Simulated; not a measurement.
Consider the hydrogen abstraction from the Sn–H bond: `C[O][SnH2][SH]` + `[CH3]`• → `C[O][SnH][SH]`• + CH₄.

Gas-phase electronic energies from the program, PBE0-D4/def2-TZVP geometries. CCSD(T)/CBS adds triple-zeta CCSD(T) − MP2 to the extrapolated MP2 energy (def2 sets, frozen cores). This one scheme is used for every species. DFT in def2-TZVPP. Open shells (•) are unrestricted, without spin–orbit coupling. def2 core potentials past Kr. For Sn outer-core shells are correlated without core-valence functions, which leaves a few kJ/mol of doubt a bond. One conformer a species, not always the lowest.

CCSD(T)/CBS gives -148.1 kJ/mol.

Q: Another level gave -152.5 kJ/mol. Which?
A. MP2/def2-TZVPP
B. CCSD/def2-TZVPP
C. SCS-MP2/def2-TZVPP
D. r2SCAN-D4/def2-TZVPP

A: A. MP2/def2-TZVPP -152.5, r2SCAN-D4 -158.1, CCSD/def2-TZVPP -141.9, SCS-MP2/def2-TZVPP -148.2 kJ/mol.

Largest T1 diagnostic among the species: 0.018.

In def2-TZVPP, CCSD(T) changes the Hartree–Fock value by −35.7 kJ/mol (the triples alone add −4.8 kJ/mol) and MP2 changes it by −41.5 kJ/mol. From PBE to PBE0 (25 % exact exchange), in def2-TZVPP and without D4, ΔE moves by +17.1 kJ/mol.

CCSD(T)/CBS has its own doubt, a few kJ/mol and more with outer-core shells, so smaller differences from it don't rank the levels.

Wall-clock times of runs on species here: PBE0-D4/def2-TZVP relaxation (4 runs), 0.85 to 57 s each. They ran on 2 threads of AMD EPYC 7R13 (where recorded), plus one NVIDIA H100 GPU for 2 of the runs. Some shared hosts and GPUs; development build.
